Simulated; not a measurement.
Results of a calculation; reference values are marked as such.
N4+, 3 electrons, occupied as [He] 2s1 (the NIST ground configuration).

Level of theory: scalar-relativistic Kohn-Sham, MS2 meta-GGA, spin-polarised, spherical densities, finite nucleus; open shells are filled with parallel spins first; meta-GGA in the generalised Kohn-Sham scheme; Fermi nuclear charge, rms radius 2.5582 fm (a radial shooting solver on a logarithmic mesh with Libxc functionals).

Energy parts (eV):
part                     energy
total                 -1317.951
kinetic                1317.952
electron-nucleus      -2808.883
Hartree                 302.348
exchange-correlation   -129.368

Orbitals (lengths in bohr, moments of r in powers of bohr; r(max) is where P^2 peaks):
orbital  occ.  eigenvalue (eV)  <1/r>  r(max)    <r^2>     <r>
1s up       1        -483.6000  6.684  0.1479  0.06978  0.2274
1s down     1        -482.3034  6.675  0.1481  0.06984  0.2277
2s up       1         -90.2223  1.387  0.8934    1.280   1.047

The highest occupied level is 2s up at -90.222 eV. Summed over all electrons, <r^2> = 1.420 bohr^2, which gives a Langevin (diamagnetic) susceptibility term of -1.12 x 10^-6 cm^3/mol.

The calculation behind this took 0.1 s of wall time on one thread (processor not recorded).
